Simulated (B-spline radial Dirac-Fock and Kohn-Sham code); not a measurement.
Model: a relativistic independent-particle model: LDA orbitals of the hole state, radiative multipoles to third order, Auger rates from the Coulomb interaction with a continuum orbital, Dirac-Fock energies. Program: a B-spline atomic structure program. Free neutral atoms.

Q: Order these holes by natural width, smallest first.
A. Cs K (1s)
B. Os K (1s)
C. Fr L2 (2p1/2)
D. Fe K (1s)
E. Mg L3 (2p3/2)

A: E (0.000147 eV), D (1.18 eV), C (7.06 eV), A (12.0 eV), B (43.2 eV).

Values without a named source are computed, but for edge energies of neutral atoms, which are taken from tables.
